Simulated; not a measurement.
`C=C(F)BO` + H₂S → `C=C(F)BS` + H₂O  (ligand exchange at a B–O bond)

Computed with an electronic-structure code on PBE0-D4/def2-TZVP structures; ΔE is electronic, products minus reactants. CBS: MP2 limit from def2 TZ/QZ plus the TZ coupled-cluster correction, frozen cores. This one scheme is used for every species. DFT in def2-TZVPP. B3LYP here is the variant with VWN-RPA as its local correlation; programs differ in this. One conformer a species, not always the lowest.

```json
{"level": "PBE0-D4", "ΔE (kJ/mol)": "45.2", "difference from CCSD(T)/CBS": "-3.3"}
{"level": "PBE-QIDH", "ΔE (kJ/mol)": "48.0", "difference from CCSD(T)/CBS": "-0.5"}
{"level": "PBE", "ΔE (kJ/mol)": "46.1", "difference from CCSD(T)/CBS": "-2.4"}
{"level": "r2SCAN", "ΔE (kJ/mol)": "49.4", "difference from CCSD(T)/CBS": "0.9"}
{"level": "B3LYP", "ΔE (kJ/mol)": "58.0", "difference from CCSD(T)/CBS": "9.5"}
{"level": "BHLYP", "ΔE (kJ/mol)": "61.6", "difference from CCSD(T)/CBS": "13.1"}
{"level": "CCSD(T)/def2-SVP", "ΔE (kJ/mol)": "68.7", "difference from CCSD(T)/CBS": "20.2"}
{"level": "CCSD/def2-TZVPP", "ΔE (kJ/mol)": "55.4", "difference from CCSD(T)/CBS": "6.9"}
{"level": "SCS-MP2/def2-QZVPP", "ΔE (kJ/mol)": "50.8", "difference from CCSD(T)/CBS": "2.3"}
{"level": "MP2/CBS(def2)", "ΔE (kJ/mol)": "43.1", "difference from CCSD(T)/CBS": "-5.4"}
{"level": "CCSD(T)/CBS", "ΔE (kJ/mol)": "48.5", "difference from CCSD(T)/CBS": "0"}
```

Largest T1 diagnostic among the species: 0.014.

In def2-TZVPP, CCSD(T) changes the Hartree–Fock value by −16.3 kJ/mol (the triples alone add −3.4 kJ/mol) and MP2 changes it by −21.7 kJ/mol. At CCSD(T), def2-SVP lies +20.2 kJ/mol from the extrapolated value and def2-TZVPP +3.4 kJ/mol.

CCSD(T)/CBS has its own doubt, a few kJ/mol and more with outer-core shells, so smaller differences from it don't rank the levels.

Wall times of runs on species here (3 to 9 atoms): PBE0-D4/def2-TZVPP single point (4 runs), 0.2 to 4.3 s each; CCSD(T)/def2-SVP single point (4 runs), 0.15 to 6 s each; CCSD(T)/def2-QZVPP single point (2 runs), 1.4 to 8 s each; MP2/def2-QZVPP single point (2 runs), 26 to 33 s each; CCSD(T)/def2-TZVPP single point (4 runs), 0.3 s to 2.7 min each; PBE0-D4/def2-TZVP vibrational analysis (4 runs), 0.8 s to 2.9 min each. They ran on 2 threads of Arm Neoverse V1 or Arm Neoverse V2 (where recorded). Some hosts were shared with other jobs. The program was a development build.
